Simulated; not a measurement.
The numbers below are computed, except where a source is named.
All-electron atom: Pa in [Rn] 5f1.5 6d1.5 7s1 7p1 (fractional occupations, a model configuration). Level of theory: scalar-relativistic Kohn-Sham, PBE, spin-polarised, spherical densities, point nucleus; open shells are filled with parallel spins first (spin-orbit coupling, left out, can overturn this in heavy ions) (a radial shooting solver on a logarithmic mesh with Libxc functionals).

Normalised radial functions P(r) = r R(r), r in bohr:

| r | 6p down |
|---|---|
| 0.002062 | 0.0065 |
| 0.002439 | 0.0085 |
| 0.002862 | 0.0109 |
| 0.003386 | 0.0141 |
| 0.003973 | 0.0181 |
| 0.0047 | 0.0233 |
| 0.00556 | 0.0300 |
| 0.006524 | 0.0378 |
| 0.007718 | 0.0479 |
| 0.00913 | 0.0601 |
| 0.01071 | 0.0737 |
| 0.01267 | 0.0900 |
| 0.01487 | 0.1070 |
| 0.01759 | 0.1254 |
| 0.02081 | 0.1425 |
| 0.02442 | 0.1553 |
| 0.02889 | 0.1613 |
| 0.0339 | 0.1561 |
| 0.04011 | 0.1348 |
| 0.04744 | 0.0937 |
| 0.05568 | 0.0355 |
| 0.06586 | -0.0414 |
| 0.07791 | -0.1234 |
| 0.09143 | -0.1890 |
| 0.1082 | -0.2221 |
| 0.1269 | -0.2001 |
| 0.1501 | -0.1114 |
| 0.1776 | 0.0314 |
| 0.2084 | 0.1807 |
| 0.2465 | 0.2932 |
| 0.2916 | 0.3024 |
| 0.3422 | 0.1899 |
| 0.4049 | -0.0306 |
| 0.4751 | -0.2666 |
| 0.562 | -0.4400 |
| 0.6648 | -0.4497 |
| 0.7802 | -0.2792 |
| 0.9229 | 0.0435 |
| 1.083 | 0.3943 |
| 1.281 | 0.6993 |
| 1.516 | 0.8617 |
| 1.779 | 0.8624 |
| 2.104 | 0.7329 |
| 2.489 | 0.5363 |
| 2.921 | 0.3496 |
| 3.455 | 0.1945 |
| 4.054 | 0.0962 |
| 4.796 | 0.0383 |
| 5.673 | 0.0123 |
| 6.658 | 0.0033 |
| 7.876 | 0.0007 |
| 9.316 | 0.0001 |
| 10.93 | 0.0000 |
| 12.93 | 0.0000 |
| 15.18 | 0.0000 |
| 17.95 | 0.0000 |

6p down: eigenvalue -23.690 eV, 4 radial nodes at r = 0.0604, 0.172, 0.397, 0.904 bohr, <r> = 1.84 bohr, 90 % of the charge inside 2.65 bohr.

Run time: the run behind this took 0.48 s (wall time) on one thread (processor not recorded).
